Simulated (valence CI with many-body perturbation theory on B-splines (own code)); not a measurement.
## No⁶⁹⁺: calculated level list

Level of theory: valence CI with perturbative core correlation (CI+MBPT): five valence electrons over a frozen Dirac-Fock core [Ar] 3d10, a basis of 11 s, 11 p, 10 d, 8 f, 5 g, 2 h functions for each j, with the one-electron correlation potential Σ1 (screened to all orders), the two-electron term Σ2, the three-electron term Σ3, Breit, model QED; selected single and double excitations, second order for the rest, scaled by the run's own slope (own B-spline code, finite nucleus).

The last digits are not significant, and no measured levels were compared; by estimate large intervals hold to a few tenths of a per cent, small ones and those within an open d or f shell to about a per cent. Among the levels kept, up to 2200 cm⁻¹ of a level comes from second order outside the variational space, and about a tenth of that is noise between levels of different J, which matters for small intervals.

Levels 46 to 90 of 175, with energies above the lowest level, (4s^2 4p1/2^2 4p3/2) J=3/2. "Leading %" is the weight of the configuration and term that name the level; weights of strongly mixed levels are sums over their largest components and can fall short. In the jj column 3d3/2^4 stands for four electrons in 3d with j = 3/2.

| No. | Configuration | Term | J | E (eV) | Leading % | Leading jj | g |
| --- | --- | --- | --- | --- | --- | --- | --- |
| 46 | 4s²4p4d² | ⁴G° | 7/2 | 1171.0 | 45 | 4s^2 4p1/2 4d3/2 4d5/2 (87 %) | 1.005 |
| 47 | 4s²4p4d² | ²D° | 5/2 | 1173.8 | 22 | 4s^2 4p1/2 4d3/2 4d5/2 (89 %) | 1.034 |
| 48 | 4s²4p4d² | ²H° | 9/2 | 1174.8 | 45 | 4s^2 4p1/2 4d3/2 4d5/2 (78 %) | 0.994 |
| 49 | 4s²4p4d² | ⁴D° | 3/2 | 1178.7 | 40 | 4s^2 4p1/2 4d3/2 4d5/2 (95 %) | 1.131 |
| 50 | 4s²4p4d² | ⁴P° | 1/2 | 1181.0 | 49 | 4s^2 4p1/2 4d3/2 4d5/2 (98 %) | 1.778 |
| 51 | 4s²4p²4f | ⁴G° | 5/2 | 1197.1 | 38 | 4s^2 4p1/2 4p3/2 4f5/2 (83 %) | 0.944 |
| 52 | 4s²4p²4f | ⁴G° | 7/2 | 1197.1 | 39 | 4s^2 4p1/2 4p3/2 4f5/2 (72 %) | 0.982 |
| 53 | 4s²4p²4f | ²G° | 7/2 | 1198.1 | 36 | 4s^2 4p1/2 4p3/2 4f5/2 (62 %) | 1.033 |
| 54 | 4s²4p²4f | ⁴F° | 3/2 | 1199.9 | 70 | 4s^2 4p1/2 4p3/2 4f5/2 (96 %) | 0.568 |
| 55 | 4s²4p²4f | ²F° | 5/2 | 1200.6 | 30 | 4s^2 4p1/2 4p3/2 4f5/2 (52 %) | 1.008 |
| 56 | 4s²4p²4f | ²D° | 3/2 | 1210.6 | 19 | 4s^2 4p1/2 4d3/2 4d5/2 (61 %) | 1.158 |
| 57 | 4s²4p²4f | ²H° | 9/2 | 1212.7 | 38 | 4s^2 4p1/2 4p3/2 4f5/2 (73 %) | 1.023 |
| 58 | 4s²4p²4f | ²F° | 5/2 | 1214.1 | 28 | 4s^2 4p1/2 4p3/2 4f5/2 (53 %) | 1.070 |
| 59 | 4s²4p²4f | ²D° | 3/2 | 1216.2 | 33 | 4s^2 4p1/2 4p3/2 4f5/2 (64 %) | 1.106 |
| 60 | 4s²4p²4f | ²P° | 1/2 | 1216.8 | 64 | 4s^2 4p1/2 4p3/2 4f5/2 (99 %) | 0.426 |
| 61 | 4s²4p²4f | ⁴D° | 7/2 | 1221.8 | 26 | 4s^2 4p1/2 4p3/2 4f5/2 (36 %) | 1.152 |
| 62 | 4s²4p²4f | ⁴F° | 9/2 | 1232.8 | 44 | 4s^2 4p1/2 4p3/2 4f7/2 (97 %) | 1.225 |
| 63 | 4s²4p²4f | ²G° | 7/2 | 1235.8 | 39 | 4s^2 4p1/2 4p3/2 4f7/2 (74 %) | 1.112 |
| 64 | 4s²4p²4f | ²D° | 5/2 | 1236.0 | 44 | 4s^2 4p1/2 4p3/2 4f7/2 (97 %) | 1.198 |
| 65 | 4s4p²4d² | ⁴F | 3/2 | 1238.2 | 43 | 4s 4p1/2^2 4d3/2^2 (99 %) | 0.495 |
| 66 | 4s²4p²4f | ²H° | 11/2 | 1239.4 | 65 | 4s^2 4p1/2 4p3/2 4f7/2 (99 %) | 1.144 |
| 67 | 4s²4p²4f | ²F° | 7/2 | 1239.6 | 69 | 4s^2 4p1/2 4p3/2 4f7/2 (88 %) | 1.143 |
| 68 | 4s²4p²4f | ²G° | 9/2 | 1240.9 | 64 | 4s^2 4p1/2 4p3/2 4f7/2 (88 %) | 1.110 |
| 69 | 4s4p²4d² | ⁴F | 5/2 | 1246.9 | 23 | 4s 4p1/2^2 4d3/2^2 (98 %) | 1.048 |
| 70 | 4s²4p²4f | ²F° | 5/2 | 1249.1 | 48 | 4s^2 4p1/2 4p3/2 4f7/2 (95 %) | 0.994 |
| 71 | 4s²4p²4f | ²P° | 3/2 | 1250.9 | 51 | 4s^2 4p1/2 4p3/2 4f7/2 (94 %) | 1.125 |
| 72 | 4s4p²4d² | ⁴P | 1/2 | 1258.5 | 43 | 4s 4p1/2^2 4d3/2^2 (98 %) | 2.174 |
| 73 | 4s4p⁴ | ⁴P | 3/2 | 1267.3 | 79 | 4s 4p1/2 4p3/2^3 (95 %) | 1.560 |
| 74 | 4s4p⁴ | ²D | 5/2 | 1281.7 | 66 | 4s 4p1/2 4p3/2^3 (95 %) | 1.309 |
| 75 | 4s4p⁴ | ²P | 1/2 | 1298.9 | 60 | 4s 4p1/2 4p3/2^3 (93 %) | 1.353 |
| 76 | 4s4p⁴ | ²D | 3/2 | 1299.9 | 44 | 4s 4p1/2 4p3/2^3 (92 %) | 1.076 |
| 77 | 4s²4p4d² | ⁴D° | 7/2 | 1301.6 | 35 | 4s^2 4p1/2 4d5/2^2 (90 %) | 1.227 |
| 78 | 4s²4p4d² | ²G° | 9/2 | 1303.6 | 34 | 4s^2 4p1/2 4d5/2^2 (93 %) | 1.116 |
| 79 | 4s²4p4d² | ²P° | 3/2 | 1305.0 | 29 | 4s^2 4p1/2 4d5/2^2 (95 %) | 1.293 |
| 80 | 4s²4p4d² | ²F° | 5/2 | 1306.2 | 39 | 4s^2 4p1/2 4d5/2^2 (96 %) | 1.079 |
| 81 | 4s²4p4d² | ²P° | 1/2 | 1318.9 | 69 | 4s^2 4p1/2 4d5/2^2 (98 %) | 0.651 |
| 82 | 4s4p²4d² | ⁴F | 7/2 | 1351.4 | 24 | 4s 4p1/2^2 4d3/2 4d5/2 (86 %) | 1.179 |
| 83 | 4s4p²4d² | ⁴F | 5/2 | 1354.1 | 21 | 4s 4p1/2^2 4d3/2 4d5/2 (89 %) | 1.189 |
| 84 | 4s4p²4d² | ²G | 9/2 | 1357.2 | 18 | 4s 4p1/2^2 4d3/2 4d5/2 (72 %) | 1.151 |
| 85 | 4s4p²4d² | ⁴P | 3/2 | 1358.8 | 28 | 4s 4p1/2^2 4d3/2 4d5/2 (96 %) | 1.527 |
| 86 | 4s4p²4d² | ²G | 7/2 | 1365.6 | 16 | 4s 4p1/2^2 4d3/2 4d5/2 (76 %) | 0.963 |
| 87 | 4s²4p²4d | ²D | 3/2 | 1367.3 | 29 | 4s^2 4p3/2^2 4d3/2 (90 %) | 1.190 |
| 88 | 4s²4p²4d | ⁴D | 5/2 | 1368.2 | 24 | 4s^2 4p3/2^2 4d3/2 (84 %) | 1.140 |
| 89 | 4s²4p²4d | ²F | 7/2 | 1369.1 | 40 | 4s^2 4p3/2^2 4d3/2 (94 %) | 1.089 |
| 90 | 4s4p²4d² | ²F | 5/2 | 1369.4 | 20 | 4s 4p1/2^2 4d3/2 4d5/2 (80 %) | 1.080 |

Where two levels of one J and parity lie close, their mixing, g and order are uncertain.

Run time: the calculation behind this took 5.2 min on one thread of Arm Neoverse V1. The host was shared, so the time is rough.
